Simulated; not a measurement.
Reactions of `[AlH2][SiH]([SiH3])[SiH3]`.

Isolated molecules relaxed with PBE0-D4/def2-TZVP; ΔE leaves out vibrations. CBS: MP2 limit from def2 TZ/QZ plus the TZ coupled-cluster correction, frozen cores. This one scheme is used for every species. For Ge outer-core shells are correlated without core-valence functions, which leaves a few kJ/mol of doubt a bond. Scalar relativity is left out up to krypton. Each species was taken in one conformer, which may not be the lowest.

(1) Order these by ΔE at CCSD(T)/CBS, lowest first. (Best estimate.)
A. `[AlH2][SiH]([SiH3])[SiH3]` + `O=C[SiH](O)O` → `O=C[SiH]([SiH3])[SiH3]` + `O[SiH](O)[AlH2]`
B. `[AlH2][SiH]([SiH3])[SiH3]` + `C=CN=C` → `C=C[SiH]([SiH3])[SiH3]` + `C=[N][AlH2]`
C. `[AlH2][SiH]([SiH3])[SiH3]` + CH₄ → `C[SiH]([SiH3])[SiH3]` + `[AlH3]`
D. `[AlH2][SiH]([SiH3])[SiH3]` + `C[CH2][GeH2][Cl]` → `[AlH2][SiH]([SiH3])Cl` + `C[CH2][GeH2][SiH3]`

Largest T1 diagnostic: 0.016, for `O=C[SiH]([SiH3])[SiH3]`.

## Answers

(1) B (-19.7 kcal/mol), D (-0.8 kcal/mol), C (+9.1 kcal/mol), A (+13.1 kcal/mol).

Wall-clock times of runs on species here: PBE0-D4/def2-TZVP vibrational analysis (9 runs), 1.7 s to 4.3 min each. They ran on 2 to 4 threads of various AMD EPYC and Arm Neoverse processors (where recorded). Some shared hosts; development build.
